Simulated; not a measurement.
Someone proposes this structure and relaxes it. [W(O)3]+, multiplicity 4.

```xyz
4

W     -0.0203     0.0036     0.0250
O      1.5430    -0.3314    -0.6789
O     -0.5161    -0.8248     1.4029
O     -1.0065     1.1525    -0.7490
```
Charge +1, spin multiplicity 4.

### Question
Where does a relaxation with PBE0/def2-TZVP with def2 ECPs, unrestricted take it?

### Answer
After 8 energy evaluations the energy has fallen by 50.7 kJ/mol and the intended bonds are there, in a shape that is pyramidal, angles summing to 348°. The end point (Cs): minimum.

Final geometry:
```xyz
4

W      0.1077     0.1935     0.1552
O      1.6135    -0.4829    -0.6753
O     -0.5327    -0.8532     1.2781
O     -1.1884     1.1426    -0.7581
```

At this level the state lies 205.5 kJ/mol above the end found at multiplicity 2. At the end point <S²> = 3.77. Spin–orbit coupling is left out, which matters for heavy atoms. Bonds are judged by distance (1.2 times the sum of covalent radii, 1.32 for bridging hydrogen, 1.5 where pieces are held stiffly; atoms across a flat four-ring of two O, N, S or halogen bridges, and doubly bridged s-block atoms, are not joined).
